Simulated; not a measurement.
Basis sets compared for Hf(C5H4NMe2)Cl3 (C7H10Cl3HfN). The state is a singlet with charge 0. Geometry PBE-D4/def2-SVP. The program on 2 threads of AMD EPYC 7R13 on a shared host and a share (18 GiB) of an NVIDIA H100 80GB HBM3; times are rough, and most runs start from earlier orbitals.

Cartesian coordinates in Å:
```
Hf -2.017 0.053 -0.483
C 0.470 -0.411 -0.030
N 1.275 0.556 0.519
C 1.831 1.585 -0.342
C 1.259 0.756 1.958
C 0.188 -0.598 -1.431
C -0.682 -1.729 -1.569
C -1.006 -2.199 -0.272
C -0.340 -1.365 0.685
H 2.580 2.168 0.226
H 1.057 2.285 -0.734
H 2.349 1.127 -1.210
H 2.091 1.428 2.240
H 0.303 1.199 2.323
H 1.413 -0.208 2.486
H 0.606 -0.013 -2.256
H -1.059 -2.132 -2.517
H -1.679 -3.032 -0.033
H -0.400 -1.472 1.773
Cl -1.672 2.068 -1.711
Cl -2.542 0.825 1.712
Cl -4.025 -0.892 -1.332
```

In the def2 sets Hf takes a core potential; there is no spin–orbit coupling. Single mean-field runs in def2-TZVP are fitted with def2-universal-jkfit.

Binding counts from free atoms (Hf triplet, C triplet, N quartet, H doublet, Cl doublet) in the same basis, without a counterpoise term.

```json
{"level": "PBE-D4/def2-SVP", "functions": "248", "energy (Eh)": "-1754.8020", "HOMO (eV)": "-5.16", "LUMO (eV)": "-2.25", "binding per atom (eV)": "4.74", "wall time": "8.1 s"}
{"level": "PBE0-D4/def2-SVP", "functions": "248", "energy (Eh)": "-1754.9221", "HOMO (eV)": "-6.25", "LUMO (eV)": "-1.53", "binding per atom (eV)": "4.65", "wall time": "7 s"}
```

**Question.** Estimate the rows for PBE-D4/def2-TZVP, PBE0-D4/def2-TZVP (with forces).

**Answer.** 
```csv
level,functions,energy (Eh),HOMO (eV),LUMO (eV),binding per atom (eV),wall time
PBE-D4/def2-TZVP,459,-1755.6294,-5.19,-2.31,4.68,8.5 s
PBE0-D4/def2-TZVP (with forces),459,-1755.7425,-6.23,-1.54,4.60,10 s
```
